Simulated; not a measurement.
Which is lower?

The two ends of one reaction step of CH6OSSi, singlet (PBE0-D4/def2-TZVP).

A:

Si1  (-1.023, 0.334, 0.502)
O2  (0.375, -0.487, 0.720)
C3  (1.104, -1.083, -0.330)
S4  (-0.836, 2.010, -0.807)
H5  (-0.062, 2.717, 0.036)
H6  (-2.048, -0.505, -0.170)
H7  (-1.433, 0.754, 1.858)
H8  (1.983, -1.565, 0.099)
H9  (1.431, -0.335, -1.060)
H10  (0.507, -1.841, -0.849)
(Å)

B:

Si1  (-1.329, 0.687, 0.372)
O2  (0.520, 0.203, 0.423)
C3  (1.047, -0.895, -0.346)
S4  (-1.148, 2.575, -0.200)
H5  (0.849, 1.070, 0.104)
H6  (-1.759, -0.406, -0.548)
H7  (-1.694, 0.272, 1.752)
H8  (2.128, -0.920, -0.217)
H9  (0.781, -0.784, -1.398)
H10  (0.605, -1.802, 0.058)
(Å)

Basis: def2-TZVPP; cores frozen in the correlated methods. B3LYP uses VWN-RPA correlation.

**Question.** Which structure is lower at CCSD(T), and by how much? (Judge from chemistry; the value comes from the calculation.)

**Answer.** The calculation gives: A, by 30.46 kcal/mol (electronic energy, against the other). By their contacts, A is CH₆OSSi ([CH3][O][SiH2][SH]) and B is CH₆OSSi ([CH3][OH][SiH2][S]).

All methods give the same order:

```tsv
method	E(B) − E(A) (kcal/mol)
SPW92	27.00
PBE-D4	27.97
BLYP-D4	29.47
r2SCAN-D4	29.56
B97M-V	29.22
PBE0-D4	29.37
B3LYP-D4	30.55
r2SCAN0-D4	30.24
BHLYP-D4	32.12
CAM-B3LYP-D4	31.62
wB97X-V	31.43
wB97M-V	29.87
B2PLYP	30.37
PBE-QIDH	30.14
RPA on PBE	31.14
HF	34.12
MP2	29.69
CCSD	31.48
CCSD(T)	30.46
```

T1 diagnostic: at most 0.013.

Labels in which every atom is bracketed show which atoms are joined, not bond orders.

For scale, one of the runs: CCSD(T)/def2-TZVPP, 230 basis functions (an equivalent command: `dft run in.yaml --threads 4`). Time: 84 s of wall clock on 4 CPU threads; the host was shared. Peak host memory: 3.8 GiB.
